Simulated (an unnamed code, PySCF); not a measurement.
CH₃ClF₂OSi. Atoms are numbered in the order given.

```xyz
9

O     -2.3642     0.1618     0.1733
C     -1.4574    -0.8583    -0.2025
Si     0.3148    -0.3569     0.1253
F      0.6761    -0.3217     1.6933
F      1.3590    -1.3697    -0.5694
Cl     0.6083     1.5313    -0.6381
H     -2.1490     0.9595    -0.3309
H     -1.5632    -1.1682    -1.2630
H     -1.6935    -1.7501     0.4022
```
Charge 0, spin multiplicity 1.

The structure is a stationary point at B3LYP-D3(BJ)/def2-SVP. The structure was generated by enumeration, and PubChem lists no compound with its InChIKey, so it may never have been made. Other conformers were not sampled.

Vertical ionisation energy (IE) and electron affinity (EA) in eV. Rows of orbital energies are one-electron estimates. Where ΔSCF, EOM or ADC give a negative EA the extra electron is unbound and the value depends on the basis.

```tsv
level	IE	EA
−ε(HOMO), −ε(LUMO), B3LYP/def2-TZVP (PySCF)	8.11	0.04
−ε(HOMO), −ε(LUMO), PBE/def2-TZVP (PySCF)	6.72	0.70
ΔSCF, PBE0/def2-SVPD (unnamed code), final states of multiplicity 2 and 2	10.87	-1.07
ΔSCF, PBE/def2-SVPD (unnamed code), final states of multiplicity 2 and 2	10.46	-0.85
```

What vertical singlet–triplet gap does ΔSCF give with PBE0/def2-SVPD (unnamed code) and with PBE/def2-SVPD (unnamed code)? (Estimate from the structure and the level; the computed values follow.)

6.49 and 6.07 eV (triplet above singlet where positive).
